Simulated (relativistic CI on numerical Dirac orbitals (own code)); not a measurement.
Energy levels of Bk⁴⁰⁺

These numbers are calculated, not measured: Dirac-Coulomb-Breit CI, separate exchange-only KLI orbitals for each configuration, QED by a radiative potential, unscaled Slater integrals (own radial code, finite nucleus).

CI space (outside the closed core [Ar] 3d10): 4s²4p⁶4d¹⁰4f¹¹, 4s²4p⁶4d⁹4f¹², 4s²4p⁶4d¹⁰4f¹⁰5s, 4s²4p⁶4d⁸4f¹³, 4s²4p⁶4d¹⁰4f⁹5s², 4s²4p⁶4d¹⁰4f¹⁰5p, 4s²4p⁵4d¹⁰4f¹², 4s²4p⁶4d¹⁰4f⁹5s5p, 4s²4p⁶4d¹⁰4f¹⁰5d, 4s²4p⁶4d¹⁰4f⁹5p², 4s²4p⁶4d⁹4f¹¹5s, 4s²4p⁶4d⁹4f¹⁰5s², 4s4p⁶4d¹⁰4f¹², 4s²4p⁴4d¹⁰4f¹³, 4s²4p⁶4d¹⁰4f¹⁰6s, 4s²4p⁵4d⁹4f¹³, 4p⁶4d¹⁰4f¹³, 4s4p⁶4d⁹4f¹³, 4s4p⁶4d¹⁰4f¹¹5s, 4s4p⁵4d¹⁰4f¹³, 4p⁶4d¹⁰4f¹²5s. Levels of other configurations are missing.

```
No.     Configuration  Term     J   E (eV)   %  Landé g  Lifetime (s)      jj configuration (%)
 41    4s²4p⁶4d¹⁰4f¹¹   ²F°   5/2   66.248  65    0.879      5.64e-06      4f5/2^3 4f7/2^8 (92)
 42  4s²4p⁶4d¹⁰4f¹⁰5s    ⁶I  17/2  277.515  60    1.233      1.22e-05           4f7/2^4 5s (93)
 43  4s²4p⁶4d¹⁰4f¹⁰5s    ⁴I  15/2  280.176  41    1.130      1.96e-06           4f7/2^4 5s (94)
 44  4s²4p⁶4d¹⁰4f¹⁰5s    ⁴G  11/2  284.770  47    1.260      1.71e-06           4f7/2^4 5s (95)
 45  4s²4p⁶4d¹⁰4f¹⁰5s    ⁴P   5/2  286.372  26    1.377      8.76e-07           4f7/2^4 5s (98)
 46  4s²4p⁶4d¹⁰4f¹⁰5s    ²G   9/2  286.443  31    1.089      1.05e-06           4f7/2^4 5s (96)
 47  4s²4p⁶4d¹⁰4f¹⁰5s    ²D   3/2  287.190  35    1.001      8.30e-07           4f7/2^4 5s (99)
 48  4s²4p⁶4d¹⁰4f¹⁰5s    ⁴H  13/2  288.482  46    1.235      5.12e-06           4f7/2^4 5s (83)
 49  4s²4p⁶4d¹⁰4f¹⁰5s    ²H  11/2  290.354  30    1.095      1.75e-06           4f7/2^4 5s (83)
 50  4s²4p⁶4d¹⁰4f¹⁰5s    ⁴F   9/2  290.640  52    1.299      1.51e-06           4f7/2^4 5s (88)
 51  4s²4p⁶4d¹⁰4f¹⁰5s    ⁴F   9/2  291.875  36    1.226      4.40e-06           4f7/2^4 5s (91)
 52  4s²4p⁶4d¹⁰4f¹⁰5s    ²F   7/2  292.079  27    1.057      1.35e-06           4f7/2^4 5s (88)
 53  4s²4p⁶4d¹⁰4f¹⁰5s    ²F   7/2  292.827  26    1.026      1.82e-06           4f7/2^4 5s (89)
 54  4s²4p⁶4d¹⁰4f¹⁰5s    ⁶I  15/2  293.187  66    1.193      8.57e-06   4f5/2^5 4f7/2^5 5s (93)
 55  4s²4p⁶4d¹⁰4f¹⁰5s    ⁴I  13/2  294.792  41    1.091      4.23e-06   4f5/2^5 4f7/2^5 5s (94)
 56  4s²4p⁶4d¹⁰4f¹⁰5s    ²D   5/2  296.407  26    1.427      1.43e-06           4f7/2^4 5s (72)
 57  4s²4p⁶4d¹⁰4f¹⁰5s    ⁶I  17/2  297.153  32    1.147      6.83e-06   4f5/2^5 4f7/2^5 5s (88)
 58  4s²4p⁶4d¹⁰4f¹⁰5s    ²D   3/2  297.308  33    0.971      6.45e-07           4f7/2^4 5s (78)
 59  4s²4p⁶4d¹⁰4f¹⁰5s    ⁴I  15/2  298.703  33    1.041      1.95e-06   4f5/2^5 4f7/2^5 5s (93)
 60  4s²4p⁶4d¹⁰4f¹⁰5s    ⁶F  11/2  299.352  42    1.236      2.40e-06   4f5/2^5 4f7/2^5 5s (90)
 61  4s²4p⁶4d¹⁰4f¹⁰5s    ⁶G  13/2  300.029  44    1.251      7.94e-06   4f5/2^5 4f7/2^5 5s (90)
 62  4s²4p⁶4d¹⁰4f¹⁰5s    ⁶F   9/2  300.396  24    1.120      2.29e-06   4f5/2^5 4f7/2^5 5s (94)
 63  4s²4p⁶4d¹⁰4f¹⁰5s    ⁶F   7/2  300.407  31    1.108      1.68e-06   4f5/2^5 4f7/2^5 5s (95)
 64  4s²4p⁶4d¹⁰4f¹⁰5s    ⁴F   9/2  300.699  26    1.080      9.67e-07   4f5/2^5 4f7/2^5 5s (92)
 65  4s²4p⁶4d¹⁰4f¹⁰5s    ⁴L  19/2  301.188  80    1.133      8.77e-06  4f5/2^5 4f7/2^5 5s (100)
 66  4s²4p⁶4d¹⁰4f¹⁰5s    ⁴D   1/2  301.359  52    0.020      7.52e-07   4f5/2^5 4f7/2^5 5s (97)
 67  4s²4p⁶4d¹⁰4f¹⁰5s    ⁴F   5/2  301.667  30    1.364      2.22e-06   4f5/2^5 4f7/2^5 5s (87)
 68  4s²4p⁶4d¹⁰4f¹⁰5s    ⁴F   7/2  301.875  35    1.177      9.14e-07   4f5/2^5 4f7/2^5 5s (96)
 69  4s²4p⁶4d¹⁰4f¹⁰5s    ⁶G  11/2  302.060  36    1.170      1.74e-06   4f5/2^5 4f7/2^5 5s (89)
 70  4s²4p⁶4d¹⁰4f¹⁰5s    ²D   3/2  302.571  29    1.045      9.46e-07   4f5/2^5 4f7/2^5 5s (98)
 71  4s²4p⁶4d¹⁰4f¹⁰5s    ²L  17/2  302.796  54    1.038      1.51e-06   4f5/2^5 4f7/2^5 5s (99)
 72  4s²4p⁶4d¹⁰4f¹⁰5s    ⁴F   5/2  302.897  30    1.142      5.00e-07   4f5/2^5 4f7/2^5 5s (95)
 73  4s²4p⁶4d¹⁰4f¹⁰5s    ⁴G  11/2  302.994  37    1.249      2.96e-06   4f5/2^5 4f7/2^5 5s (83)
 74  4s²4p⁶4d¹⁰4f¹⁰5s    ⁴S   3/2  303.189  34    1.166      1.02e-06   4f5/2^5 4f7/2^5 5s (97)
 75  4s²4p⁶4d¹⁰4f¹⁰5s    ⁴I  15/2  303.832  48    1.116      4.28e-06   4f5/2^5 4f7/2^5 5s (94)
 76  4s²4p⁶4d¹⁰4f¹⁰5s    ⁴M  21/2  304.228  86    1.124      1.27e-02   4f5/2^5 4f7/2^5 5s (97)
 77  4s²4p⁶4d¹⁰4f¹⁰5s    ²I  13/2  304.480  24    0.996      1.89e-06   4f5/2^5 4f7/2^5 5s (92)
 78  4s²4p⁶4d¹⁰4f¹⁰5s    ⁴F   9/2  304.758  32    1.218      6.43e-07   4f5/2^5 4f7/2^5 5s (90)
 79  4s²4p⁶4d¹⁰4f¹⁰5s    ⁶D   9/2  305.548  23    1.188      1.13e-06   4f5/2^5 4f7/2^5 5s (91)
 80  4s²4p⁶4d¹⁰4f¹⁰5s    ⁴F   7/2  305.636  28    1.166      6.95e-07   4f5/2^5 4f7/2^5 5s (93)
 81  4s²4p⁶4d¹⁰4f¹⁰5s    ⁴F   5/2  305.798  24    0.924      8.96e-07   4f5/2^5 4f7/2^5 5s (94)
 82  4s²4p⁶4d¹⁰4f¹⁰5s    ²M  19/2  305.843  57    1.036      2.88e-06   4f5/2^5 4f7/2^5 5s (97)
 83  4s²4p⁶4d¹⁰4f¹⁰5s    ⁴P   1/2  305.918  43    2.305      6.17e-07           4f7/2^4 5s (70)
 84  4s²4p⁶4d¹⁰4f¹⁰5s    ⁴F   7/2  306.076  17    1.079      7.99e-07   4f5/2^5 4f7/2^5 5s (85)
 85  4s²4p⁶4d¹⁰4f¹⁰5s    ⁴I  11/2  307.071  22    0.977      1.64e-06   4f5/2^5 4f7/2^5 5s (91)
 86  4s²4p⁶4d¹⁰4f¹⁰5s    ²I  13/2  307.250  37    1.085      8.65e-07   4f5/2^5 4f7/2^5 5s (94)
 87  4s²4p⁶4d¹⁰4f¹⁰5s    ⁴I   9/2  308.088  25    0.939      8.80e-07   4f5/2^5 4f7/2^5 5s (92)
 88  4s²4p⁶4d¹⁰4f¹⁰5s    ²H  11/2  308.227  30    1.047      7.07e-07   4f5/2^5 4f7/2^5 5s (91)
 89  4s²4p⁶4d¹⁰4f¹⁰5s    ⁶D   7/2  308.342  30    1.326      8.23e-07   4f5/2^5 4f7/2^5 5s (90)
 90  4s²4p⁶4d¹⁰4f¹⁰5s    ⁴H  13/2  309.371  29    1.125      2.56e-06   4f5/2^5 4f7/2^5 5s (82)
 91  4s²4p⁶4d¹⁰4f¹⁰5s    ²D   5/2  309.620  21    1.230      5.30e-07   4f5/2^5 4f7/2^5 5s (91)
 92  4s²4p⁶4d¹⁰4f¹⁰5s    ⁴H   7/2  309.668  36    0.882      7.98e-07   4f5/2^5 4f7/2^5 5s (95)
 93  4s²4p⁶4d¹⁰4f¹⁰5s    ²G   9/2  309.776  34    1.085      4.42e-07   4f5/2^5 4f7/2^5 5s (93)
 94  4s²4p⁶4d¹⁰4f¹⁰5s    ²L  17/2  309.881  47    1.089      1.17e-06   4f5/2^5 4f7/2^5 5s (88)
 95  4s²4p⁶4d¹⁰4f¹⁰5s    ²I  11/2  310.116  28    0.983      8.68e-07   4f5/2^5 4f7/2^5 5s (86)
 96  4s²4p⁶4d¹⁰4f¹⁰5s    ⁴D   5/2  310.291  28    1.212      7.54e-07   4f5/2^5 4f7/2^5 5s (86)
 97  4s²4p⁶4d¹⁰4f¹⁰5s    ²D   3/2  310.295  23    1.016      7.52e-07   4f5/2^5 4f7/2^5 5s (81)
 98  4s²4p⁶4d¹⁰4f¹⁰5s    ²L  15/2  310.420  46    0.978      3.05e-06   4f5/2^5 4f7/2^5 5s (86)
 99  4s²4p⁶4d¹⁰4f¹⁰5s    ²K  15/2  311.970  53    1.094      1.01e-06   4f5/2^5 4f7/2^5 5s (86)
100  4s²4p⁶4d¹⁰4f¹⁰5s    ⁶I  13/2  312.010  35    1.135      2.51e-06   4f5/2^4 4f7/2^6 5s (78)
101  4s²4p⁶4d¹⁰4f¹⁰5s    ⁴P   3/2  312.588  26    1.270      1.08e-06   4f5/2^5 4f7/2^5 5s (84)
102  4s²4p⁶4d¹⁰4f¹⁰5s    ²K  13/2  312.599  44    1.001      2.22e-06   4f5/2^5 4f7/2^5 5s (73)
103  4s²4p⁶4d¹⁰4f¹⁰5s    ⁶I  11/2  312.990  36    1.064      1.18e-06   4f5/2^4 4f7/2^6 5s (81)
104  4s²4p⁶4d¹⁰4f¹⁰5s    ⁴F   5/2  313.239  45    0.989      1.16e-06   4f5/2^5 4f7/2^5 5s (82)
105  4s²4p⁶4d¹⁰4f¹⁰5s    ⁴F   3/2  313.361  37    0.843      9.27e-07   4f5/2^5 4f7/2^5 5s (79)
106  4s²4p⁶4d¹⁰4f¹⁰5s    ²P   1/2  313.867  39    0.902      7.81e-07   4f5/2^5 4f7/2^5 5s (81)
107  4s²4p⁶4d¹⁰4f¹⁰5s    ⁴G   7/2  313.909  32    0.999      1.74e-06   4f5/2^5 4f7/2^5 5s (84)
108  4s²4p⁶4d¹⁰4f¹⁰5s    ²G   9/2  314.124  37    1.107      6.54e-07   4f5/2^5 4f7/2^5 5s (78)
109  4s²4p⁶4d¹⁰4f¹⁰5s    ²F   5/2  314.428  49    0.880      2.83e-07   4f5/2^5 4f7/2^5 5s (81)
110  4s²4p⁶4d¹⁰4f¹⁰5s    ²G   7/2  314.613  46    0.977      4.92e-07   4f5/2^5 4f7/2^5 5s (79)
```

Energies count from the lowest computed level; ° marks odd parity; lifetimes are radiative, by E1, M1, E2, M2, E3 decay to levels of this space only. Filled j subshells are mostly left out of the jj labels.

The mean weight of the leading LS term, summed over parents, in these 70 levels is 38 %, and that of the leading jj configuration (from the same eigenvectors) 89 %, so jj coupling describes them better and the LS labels are nominal.

At this charge energies of transitions that change n are usually good to better than 1 %, and those within a shell (Δn = 0) to a few per cent. Terms inside the open d or f shell come out 10 to 20 % too wide with unscaled integrals.

LS names give the leading component of a level, which can be under half, so a name can repeat, a term be missing and a line seem to break the LS rules.

The run behind this took 18 s of wall time on one thread (processor not recorded).
